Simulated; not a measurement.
Species: Li+. Configuration: [He].

All-electron calculation, scalar-relativistic Kohn-Sham, r2SCAN, spin-polarised, spherical densities, finite nucleus; meta-GGA in the generalised Kohn-Sham scheme; Fermi nuclear charge, rms radius 2.444 fm. Program: a radial shooting solver on a logarithmic mesh with Libxc functionals.

Energy parts (eV):
part                    energy
total                 -198.165
kinetic                197.223
electron-nucleus      -438.974
Hartree                 89.657
exchange-correlation   -46.072

Orbitals (lengths in bohr, moments of r in powers of bohr; r(90%) holds 90 % of the orbital's charge):
| orbital | occ. | eigenvalue (eV) | r(90%) | <1/r> | <r> |
|---|---|---|---|---|---|
| 1s | 2 | -61.9245 | 1.04 | 2.689 | 0.5751 |

The highest occupied level is 1s at -61.925 eV. For comparison, the ionisation energy in NIST's Atomic Spectra Database is 75.640 eV (theoretical). In exact Kohn-Sham theory the highest level is minus the ionisation energy, but local and semilocal functionals leave it too shallow, through self-interaction and a potential that decays too fast; potentials with the right tail come closer. Summed over all electrons, <r^2> = 0.9038 bohr^2, which gives a Langevin (diamagnetic) susceptibility term of -0.716 x 10^-6 cm^3/mol.

Cost: the run behind this took 0.05 s of wall time on one thread of Arm Neoverse V2. The host was shared with other jobs, which can slow a run.
